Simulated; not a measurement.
`CB1CN1`. Total charge 0; spin multiplicity 1.

Cartesian coordinates in Å:
```
C 0.453 -0.871 1.264
B 0.006 0.026 0.084
C -0.322 0.292 -1.423
N -0.396 1.249 -0.312
H -0.213 -1.735 1.355
H 1.450 -1.278 1.072
H 0.471 -0.346 2.221
H 0.464 0.459 -2.160
H -1.270 -0.014 -1.867
H -0.641 2.218 -0.233
```

Problem. Give the diagnostics of a CCSD(T)/def2-TZVPP run (frozen core). (An estimate is asked.)

Solution. Computed: T1 = 0.0119, largest single amplitude 0.024, largest double 0.022, (T) share of the correlation energy 4.0 %, 9 CCSD cycles. The RHF solution is stable towards an unrestricted one. T1 lies under the customary mark of 0.02 for closed shells.
